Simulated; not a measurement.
Tb, configuration [Xe] 4f9 6s2. Method: Dirac Kohn-Sham, PBE, spin-unpolarised, spherical densities, finite nucleus; open shells fill j = l - 1/2 first; Fermi nuclear charge, rms radius 5.06 fm; computed with a radial shooting solver on a logarithmic mesh with Libxc functionals.

Radial electron density D(r) = 4 pi r^2 rho(r):

```
   r/bohr * D(r) (the largest magnitude, 115, reaches the edge; | marks zero)
 0.003125 |           *
  0.00427 |                 *
 0.005787 |                        *
 0.007905 |                                *
   0.0108 |                                       *
  0.01475 |                                          *
  0.02016 |                                        *
  0.02732 |                                     *
  0.03732 |                                        *
  0.05099 |                                                 *
  0.06965 |                                                      *
  0.09516 |                                              *
     0.13 |                                         *
   0.1762 |                                                *
   0.2407 |                                       *
   0.3288 |                     *
   0.4492 |                       *
   0.6137 |                     *
   0.8384 |          *
    1.136 |     *
    1.552 |   *
    2.121 |*
    2.897 |*
    3.958 *
    5.407 *
    7.329 *
    10.01 *
    13.68 *
```

D(r) has 4 maxima, at r = 0.0150, 0.0664, 0.185, 0.507 bohr, and minima at 0.0289, 0.121, 0.362 bohr, inside which lie 2.02, 11.15, 29.40 electrons.

Cost: the run behind this needed 0.13 s on one thread (processor not recorded).
